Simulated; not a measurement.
Values are calculated unless marked as measured or tabulated.
Task: Ionisation of U, [Rn] 5f3 6d1 7s2, to U+, [Rn] 5f3 7s2, under several functionals. Scalar-relativistic Kohn-Sham, spin-polarised, spherical densities, finite nucleus; open shells are filled with parallel spins first (spin-orbit coupling, left out, can overturn this in heavy ions); a radial shooting solver on a logarithmic mesh with Libxc functionals. The NIST Atomic Spectra Database gives 6.194 eV (measured). Rank these functionals by the error of their Delta-SCF ionisation energy: PBEsol; r2SCAN; PW91; XLYP; AM05; revPBE; MS2 meta-GGA; PBE; LDA (Slater exchange, VWN5 correlation); HCTH/407.

Result: From best to worst: LDA (Slater exchange, VWN5 correlation) 5.881 eV (-0.313); HCTH/407 5.854 eV (-0.340); MS2 meta-GGA 5.803 eV (-0.391); PW91 5.776 eV (-0.418); PBEsol 5.762 eV (-0.432); r2SCAN 5.729 eV (-0.465); PBE 5.726 eV (-0.468); AM05 5.710 eV (-0.484); revPBE 5.683 eV (-0.511); XLYP 5.526 eV (-0.668). Open shells are spherical and high-spin; term and fine-structure splittings are not resolved. Spin-orbit splitting is averaged out at the scalar-relativistic level.

Cost: 20 timed runs behind this needed 0.28 to 0.39 s of wall time each (median 0.34 s), on one thread (processor not recorded).
